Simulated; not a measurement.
Computed with an electronic-structure code on PBE0-D4/def2-TZVP structures; ΔE is electronic, products minus reactants. CCSD(T)/CBS adds triple-zeta CCSD(T) − MP2 to the extrapolated MP2 energy (def2 sets, frozen cores). DFT in def2-TZVPP. HSE06 is defined as in plane-wave codes. Elements past krypton have def2 core potentials. For In outer-core shells are correlated without core-valence functions, which leaves a few kJ/mol of doubt a bond. Scalar relativity is left out up to krypton.

`[F][InH2]` + `C[BH][ZnH]` → `C[BH][InH2]` + `[F][ZnH]`  (redistribution)

`[F][InH2]`:

```xyz
4

F     0.017    1.760   -0.163
In   -0.002   -0.193    0.018
H     0.318   -0.642    1.628
H    -0.333   -0.925   -1.483
```

`C[BH][ZnH]`:

```xyz
8

C     0.231   -0.913    0.739
B    -0.103    0.540    0.293
Zn   -0.173    1.224   -1.678
H     0.755   -1.549    0.024
H     0.701   -0.991    1.724
H    -0.775   -1.354    0.867
H    -0.411    1.296    1.181
H    -0.224    1.747   -3.149
```

`C[BH][InH2]`:

```xyz
9

C     0.514    0.601   -1.280
B    -0.517    0.416   -0.132
In   -0.348   -1.040    1.572
H     0.059    0.885   -2.234
H     1.089    1.490   -0.964
H     1.238   -0.198   -1.441
H    -1.459    1.165   -0.126
H    -1.074   -2.617    1.556
H     0.500   -0.702    3.049
```

`[F][ZnH]`:

```xyz
3

F    -0.117   -1.266   -1.081
Zn    0.006    0.061    0.052
H     0.111    1.204    1.029
```

| level | ΔE (kcal/mol) | difference from CCSD(T)/CBS |
| --- | --- | --- |
| PBE-D4 | -5.1 | 1.7 |
| BLYP-D4 | -4.4 | 2.4 |
| r2SCAN-D4 | -5.8 | 1.0 |
| PBE0-D4 | -6.0 | 0.8 |
| r2SCANh-D4 | -6.1 | 0.7 |
| r2SCAN0-D4 | -6.6 | 0.2 |
| ωB97M-V | -5.4 | 1.4 |
| PBE-QIDH | -7.1 | -0.3 |
| r2SCAN0 | -6.6 | 0.2 |
| HSE06 | -6.0 | 0.8 |
| BHLYP | -5.8 | 1.0 |
| HF/def2-SVP | -6.3 | 0.5 |
| CCSD/def2-SVP | -5.5 | 1.3 |
| CCSD(T)/def2-SVP | -5.0 | 1.8 |
| HF/def2-TZVPP | -6.7 | 0.1 |
| MP2/def2-TZVPP | -7.8 | -1.0 |
| CCSD(T)/CBS | -6.8 | 0 |

Largest T1 diagnostic among the species: 0.018.

From r2SCAN to r2SCAN0 (25 % exact exchange), in def2-TZVPP and without D4, ΔE moves by −0.8 kcal/mol. At CCSD(T), def2-SVP lies +1.8 kcal/mol from the extrapolated value and def2-TZVPP −0.4 kcal/mol. Leaving LDA and LC-ωPBE aside and taking each functional with its dispersion term where it has one, the values spread over 2.7 kcal/mol, from PBE-QIDH to BLYP-D4. LDA lies −1.9 kcal/mol from PBE without D4.

Wall-clock times of runs on species here (3 to 9 atoms): PBE-D4/def2-TZVPP single point (4 runs), 0.86 to 2.9 s each; PBE0-D4/def2-TZVPP single point (4 runs), 0.81 to 3.1 s each; r2SCANh-D4/def2-TZVPP single point (4 runs), 1.2 to 5.5 s each; r2SCAN-D4/def2-TZVPP single point (4 runs), 1.4 to 5.5 s each; PBE0-D4/def2-TZVP relaxation (4 runs), 4.9 to 64 s each; PBE0-D4/def2-TZVP vibrational analysis (4 runs), 9.5 s to 1.7 min each. They ran on 2 threads of various AMD EPYC and Arm Neoverse processors (where recorded). Some hosts were shared, so the times are rough. The program was a development build.
